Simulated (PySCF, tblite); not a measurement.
Isomers of C2H12O2SSi3. All values are computed: GFN2-xTB (tblite) harmonic vibrations without scaling, gas phase. Errors from tens to a few hundred cm⁻¹ against measured bands are possible. Modes of hydrogen on silicon and sulfur can be 10 to 20 % off. One conformer each.

Electronic energies: PBE0/pcSseg-1 single points on the GFN2-xTB geometries (PySCF, gas phase).

```json
{"SMILES": "CS(=O)(=O)C([SiH3])([SiH3])[SiH3]", "electronic energy, lowest = 0 (kJ/mol)": "628.1"}
{"SMILES": "CCO[Si@H](O[SiH3])S[SiH3]", "electronic energy, lowest = 0 (kJ/mol)": "0.0"}
{"SMILES": "CCO[Si@H](O)[SiH2][SiH2]S", "electronic energy, lowest = 0 (kJ/mol)": "147.9"}
```

Q: How do GFN2-xTB zero-point energies change the relative energies?

A: 
```tsv
SMILES	ZPE (kJ/mol)	of it from modes above 1550 cm⁻¹	electronic (kJ/mol)	with ZPE, lowest = 0 (kJ/mol)	lowest mode (cm⁻¹)	rings
CCO[Si@H](O[SiH3])S[SiH3]	351.3	186.2	0.0	0.0	17	0
CCO[Si@H](O)[SiH2][SiH2]S	351.0	191.1	147.9	147.6	19	0
CS(=O)(=O)C([SiH3])([SiH3])[SiH3]	328.7	177.0	628.1	605.5	55	0
```

The zero-point energies span 22.6 kJ/mol, from `CS(=O)(=O)C([SiH3])([SiH3])[SiH3]` to `CCO[Si@H](O[SiH3])S[SiH3]`. The order is unchanged.

Q: And how do the electronic energies of GFN2-xTB itself compare?

A: `CCO[Si@H](O[SiH3])S[SiH3]` 0.0; `CCO[Si@H](O)[SiH2][SiH2]S` 304.2; `CS(=O)(=O)C([SiH3])([SiH3])[SiH3]` 615.9 kJ/mol, lowest = 0. Against the energies above, taken from the same isomer `CCO[Si@H](O[SiH3])S[SiH3]`, the largest difference is 156.3 kJ/mol.

Wall times with 20 atoms in the input: PBE0/pcSseg-1 NMR shielding in PySCF (3 runs), 54 to 82 s each. They ran on one thread of Arm Neoverse N1 or Arm Neoverse V2. The times give a sense of scale. The hosts were shared, so the times are rough.
